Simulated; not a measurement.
CoF(CO)4 (CoC₄O₄F). Total charge 0; singlet. Geometry r2SCAN-D4/def2-SVP, basis def2-TZVP.

```xyz
10

Co   -0.064   -0.013   -0.029
F    -1.727   -0.353   -0.788
C     1.509    0.308    0.688
O     2.533    0.517    1.156
C     0.148    1.065   -1.482
O     0.138    1.696   -2.434
C     0.163   -1.809   -0.231
O     0.163   -2.936   -0.417
C    -1.058    0.592    1.372
O    -1.805    0.933    2.165
```

```tsv
run	HOMO (eV)	LUMO (eV)
A	-6.43	-3.98
B	-7.87	-2.25
C	-7.63	-2.63
D	-9.22	-0.96
E	-6.70	-3.82
```

B3LYP takes the VWN-RPA correlation.

**Question.** The runs used B3LYP, CAM-B3LYP, PBE, PBE0, r2SCAN. Estimate which is which.

**Answer.** A PBE (0 % exact exchange); B PBE0 (25 % exact exchange); C B3LYP (20 % exact exchange); D CAM-B3LYP (range-separated); E r2SCAN (0 % exact exchange). Exact exchange lowers occupied and raises empty levels; among semilocal functionals meta-GGAs tend to open the gap a little, and such runs are hard to tell apart. The gap grows from 2.46 eV (PBE) to 8.25 eV (CAM-B3LYP).

Run times: 5 timed runs behind this (inputs of 10 atoms) took 3.6 to 9 s of wall time each (median 8 s), on 4 threads of Arm Neoverse V2. Of these: r2SCAN-D4/def2-TZVP single point, 8 s. The hosts were shared, so the times are rough. The program was a development build.
